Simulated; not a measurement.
Input (PBE0/STO-3G):

Input:
```yaml
crystal:
  periodic: [false, false, false]
  atoms:
    - {symbol: C, position_ang: [2.61138497, -0.05887699, -0.61106675]}
    - {symbol: C, position_ang: [1.11733448, 0.23576107, -0.70929090]}
    - {symbol: C, position_ang: [0.34880589, -0.24313114, 0.52715723]}
    - {symbol: C, position_ang: [-1.14013499, 0.06111966, 0.47848545]}
    - {symbol: C, position_ang: [-1.68466437, 0.90221094, 1.32101023]}
    - {symbol: C, position_ang: [-1.94258610, -0.65324190, -0.58009879]}
    - {symbol: H, position_ang: [3.05303590, 0.43353042, 0.25851375]}
    - {symbol: H, position_ang: [3.14395277, 0.28985555, -1.49762114]}
    - {symbol: H, position_ang: [2.79519689, -1.13142613, -0.51211410]}
    - {symbol: H, position_ang: [0.71141918, -0.24069131, -1.60499484]}
    - {symbol: H, position_ang: [0.95652133, 1.31073020, -0.82994344]}
    - {symbol: H, position_ang: [0.47711026, -1.32733283, 0.63145101]}
    - {symbol: H, position_ang: [0.78496400, 0.21255132, 1.41876687]}
    - {symbol: H, position_ang: [-1.36009246, 1.51821620, 2.14552496]}
    - {symbol: H, position_ang: [-3.00296136, -0.42494879, -0.49259445]}
    - {symbol: H, position_ang: [-1.80837792, -1.73536810, -0.49262971]}
    - {symbol: H, position_ang: [-1.61160771, -0.36816656, -1.58153778]}
basis:
  gaussian:
    orbitals: STO-3G
hamiltonian:
  xc: {name: PBE0}
magnetization: {spin_polarized: true, initial_magnetization: 1}
```

Output:

```
Functional definition: PBE0
integrals: 0.01 GiB planned
573 factors; integrals over basis functions are off by at most 4.9e-5 eV
0.09 GiB of the device are held for the grids
0.10 GiB of device memory are held for the factors and their scratch space
mean field: 0.18 GiB planned
mean field evaluation 1: about -6314.3363 eV, gradient 7.5e0 eV
mean field evaluation 2: about -6314.3197 eV, gradient 9.6e0 eV
mean field evaluation 4: about -6314.8735 eV, gradient 7.0e-1 eV
mean field evaluation 8: about -6314.8106 eV, gradient 6.1e-2 eV
mean field evaluation 16: about -6314.8108 eV, gradient 3.9e-5 eV
mean field -6314.81082696 eV, -232.0650175582 hartree, gradient 3.9e-5 eV, S^2 0.774490; 0 other end points of the search recorded, 0 dependent functions left out
reference -6314.81084866 eV, -232.0650183559 hartree; 24, 23 occupied and 17, 18 virtual orbitals, 573 factors
Total energy: -6314.81084866 eV, -232.0650183559 hartree
```

It need not be the lowest isomer of its formula.
